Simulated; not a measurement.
`O=C([SiH3])O[SiH3]`, relaxed with RKS PBE0-D4/def2-TZVP from a PBE-D4/def2-SVP geometry. The force threshold is 0.005 eV/Å; the program also tests the step.

Charge 0, multiplicity 1.

Start:

```xyz
11

O    -1.217   -0.760   -0.607
C    -0.265   -0.454    0.094
Si    0.348   -1.559    1.563
O     0.438    0.686   -0.103
Si   -0.106    1.691   -1.427
H    -0.808   -1.710    2.507
H     0.706   -2.896    0.982
H     1.528   -0.959    2.268
H    -1.504    2.168   -1.185
H     0.859    2.833   -1.366
H     0.021    0.960   -2.727
```

```json
{"step": "1", "energy (eV)": "-20975.1529", "largest force (eV/Å)": "1.207", "largest move (Å)": "0.000"}
{"step": "2", "energy (eV)": "-20975.2048", "largest force (eV/Å)": "0.474", "largest move (Å)": "0.043"}
{"step": "3", "energy (eV)": "-20975.2150", "largest force (eV/Å)": "0.098", "largest move (Å)": "0.016"}
{"step": "4", "energy (eV)": "-20975.2156", "largest force (eV/Å)": "0.052", "largest move (Å)": "0.005"}
{"step": "5", "energy (eV)": "-20975.2156", "largest force (eV/Å)": "0.109", "largest move (Å)": "0.008"}
{"step": "6", "energy (eV)": "-20975.2159", "largest force (eV/Å)": "0.036", "largest move (Å)": "0.006"}
{"step": "7", "energy (eV)": "-20975.2161", "largest force (eV/Å)": "0.024", "largest move (Å)": "0.004"}
{"step": "8", "energy (eV)": "-20975.2161", "largest force (eV/Å)": "0.004", "largest move (Å)": "0.001"}
```

End:

```xyz
11

O    -1.207   -0.762   -0.596
C    -0.267   -0.452    0.091
Si    0.343   -1.546    1.548
O     0.418    0.681   -0.119
Si   -0.098    1.670   -1.403
H    -0.799   -1.689    2.482
H     0.702   -2.863    0.971
H     1.508   -0.933    2.228
H    -1.480    2.142   -1.169
H     0.856    2.800   -1.344
H     0.024    0.952   -2.690
```

Hardware: 4 threads of an Arm Neoverse V1 on a shared host. Wall time 30 s, peak host memory 0.54 GiB.
